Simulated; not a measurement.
Polarisabilities and homonuclear dispersion coefficients (atomic units). All-electron calculation, scalar-relativistic Kohn-Sham, LB94 model potential, spin-polarised, spherical densities, finite nucleus; open shells are filled with parallel spins first (spin-orbit coupling, left out, can overturn this in heavy ions); Fermi nuclear charge, rms radius of each element as measured or else 0.836 A^(1/3) + 0.57 fm. Program: a radial shooting solver on a logarithmic mesh with Libxc functionals. Response by self-consistent Sternheimer equations with the Hartree and adiabatic LDA kernel, the relativistic mass of each level held fixed and spin-orbit coupling left out. For heavy and open-shell atoms this level of theory can miss by tens of per cent. "Uncoupled" leaves out the induced potential. Quadrupole and octupole values are given only where no p, d or f shell is open.

| species | configuration | alpha1 (bohr^3) | alpha1, uncoupled | alpha2 (bohr^5) | alpha3 (bohr^7) | C6 | C8 | recommended alpha1 |
|---|---|---|---|---|---|---|---|---|
| Rn3+ | [Hg] 6p3 | 11.00 | 17.89 | - | - | 79.59 | - | - |
| Th | [Rn] 6d2 7s2 | 119.6 | 217.1 | - | - | 2023 | - | 217 +/- 54 |
| Ge+ | [Ar] 3d10 4s2 4p1 | 16.13 | 25.28 | - | - | 87.09 | - | - |
| Cu | [Ar] 3d10 4s1 | 29.20 | 42.96 | 208.4 | 2738 | 162.5 | 6158 | 46.5 +/- 0.5 |
| Am+ | [Rn] 5f7 7s1 | 45.22 | 81.90 | - | - | - | - | - |
| Te3+ | [Kr] 4d10 5s2 5p1 | 9.531 | 16.75 | - | - | 49.36 | - | - |
| Pa+ | [Rn] 5f2 7s2 | 71.34 | 134.9 | - | - | 902.2 | - | - |
| Am | [Rn] 5f7 7s2 | 102.9 | 193.9 | - | - | - | - | 131 +/- 25 |

Recommended values: Schwerdtfeger and Nagle, table of static dipole polarisabilities (2023 update), measured or computed.

Run times: 8 timed runs behind this needed 0.92 to 2.9 s of wall time each (median 2.3 s), on one thread (processor not recorded).
